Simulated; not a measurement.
Np III, 91 electrons, occupied as [Rn] 5f5.

All-electron calculation, Dirac Kohn-Sham, PBE, spin-unpolarised, spherical densities, finite nucleus; open shells are shared between the two j in proportion to 2j + 1; Fermi nuclear charge, rms radius 5.7436 fm. Program: a radial shooting solver on a logarithmic mesh with Libxc functionals.

Energy parts (eV):
part                       energy
total                  -785303.56
kinetic                 965892.21
electron-nucleus      -2029524.11
Hartree                 291607.52
exchange-correlation    -13279.18

Orbitals (lengths in bohr, moments of r in powers of bohr):
orbital	occ.	eigenvalue (eV)	<r>
1s1/2	2	-118744.4	0.01344
2s1/2	2	-22277.98	0.05562
2p1/2	2	-21514.01	0.04494
2p3/2	4	-17475.35	0.05531
3s1/2	2	-5650.989	0.1448
3p1/2	2	-5298.034	0.1359
3p3/2	4	-4364.878	0.1545
3d3/2	4	-3799.180	0.1332
3d5/2	6	-3610.906	0.1387
4s1/2	2	-1456.383	0.3146
4p1/2	2	-1295.743	0.3126
4p3/2	4	-1051.154	0.3493
4d3/2	4	-793.6035	0.3456
4d5/2	6	-748.7483	0.3566
4f5/2	6	-410.1156	0.3448
4f7/2	8	-398.3177	0.3502
5s1/2	2	-332.5090	0.6541
5p1/2	2	-269.4938	0.6794
5p3/2	4	-210.9432	0.7588
5d3/2	4	-118.3083	0.8487
5d5/2	6	-109.6260	0.8771
5f5/2	2.14286	-14.7098	1.436
5f7/2	2.85714	-13.8092	1.486
6s1/2	2	-59.9020	1.454
6p1/2	2	-41.8816	1.628
6p3/2	4	-32.6621	1.870

The highest occupied level is 5f7/2 at -13.809 eV. Summed over all electrons, <r^2> = 57.84 bohr^2, which gives a Langevin (diamagnetic) susceptibility term of -45.8 x 10^-6 cm^3/mol. The electron density at the nucleus is 6.755e+06 e/bohr^3.

Cost: the run behind this took 0.15 s (wall time) on one thread (processor not recorded).
